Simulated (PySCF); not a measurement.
**Frontier orbitals and the lowest excitations**

Species: In(NHMe2)Cl3, C2H7Cl3InN.
Cartesian coordinates in Å at the PBE0-D3(BJ)/def2-SVP level; atoms count from 1:
```
atom  x, y, z in Å
In1    0.3099    0.3777   -1.8730
N2     0.1612    0.3045    0.4035
C3     0.8804   -0.8697    0.9068
C4    -1.2494    0.3466    0.8025
H5     0.6258    1.1515    0.7356
H6     1.9280   -0.8180    0.5800
H7     0.4255   -1.7723    0.4738
H8     0.8343   -0.9318    2.0063
H9    -1.3599    0.3226    1.8989
H10   -1.7099    1.2598    0.4011
H11   -1.7647   -0.5214    0.3670
Cl12   2.6471    0.3480   -2.1318
Cl13  -0.8681    2.3722   -2.2571
Cl14  -0.8795   -1.6136   -2.2704
```

Level of theory: TDDFT wB97X-D/def2-SVPD, vertical, gas phase, core orbitals frozen in the response, def2 core potentials past Kr in PySCF. Spin–orbit coupling is left out.

Frontier orbitals with the atoms that hold most of them (Löwdin shares over 4%, at most four atoms; ? is withheld):

```
orbital  ε (eV)                                  atoms
 HOMO-3  -10.81   Cl13 32%, Cl14 31%, Cl12 26%, In1 7%
 HOMO-2  -10.73   Cl13 35%, Cl12 29%, Cl14 28%, In1 6%
 HOMO-1  -10.71   Cl12 39%, Cl13 29%, Cl14 22%, In1 6%
   HOMO  -10.62                                      ?
   LUMO       ?  In1 38%, Cl12 19%, Cl13 18%, Cl14 17%
 LUMO+1    1.44          In1 34%, H5 14%, C3 8%, C4 7%
 LUMO+2    1.96  In1 38%, Cl12 11%, Cl13 10%, Cl14 10%
```

(1) Give the leading atoms of the HOMO.

(2) What is the LUMO energy, and the HOMO–LUMO gap?

Answers

(1) Cl14 (bonded to In) 45%; Cl13 (bonded to In) 36%; Cl12 (bonded to In) 18%.

(2) ε(LUMO) = -0.28 eV; the gap is 10.35 eV (0.3803 hartree).

Q: The HOMO–LUMO gap is 10.35 eV. Where does the response calculation put the lowest singlet, and from which orbitals?

A: S1 is at 5.81 eV (f = 0.0001), 4.54 eV below the gap, made of HOMO→LUMO (92%). 

Next come S2 at 5.97 eV (f 0.0039), HOMO-5→LUMO (55%), HOMO-2→LUMO (20%), HOMO-4→LUMO (19%); S3 at 5.97 eV (f 0.0028), HOMO-3→LUMO (66%), HOMO-1→LUMO (25%); S4 at 6.02 eV (f 0.082), HOMO-1→LUMO (60%), HOMO-3→LUMO (26%); S5 at 6.06 eV (f 0.081), HOMO-2→LUMO (68%), HOMO-5→LUMO (15%).

Orbitals of the list HOMO-3 to LUMO+2 that lie within 0.01 eV of each other are written together with a slash and their weights summed (≥ marks a lower bound); for degenerate orbitals outside that list single weights are arbitrary.

Löwdin shares depend on the basis, the more so with diffuse functions.

Timing: the TDDFT wB97X-D/def2-SVPD run behind this (14 atoms in its input) took 7.1 min (wall time) on one thread of Arm Neoverse V1, with a peak memory of 1.3 GiB. The host was shared, so the time is rough.
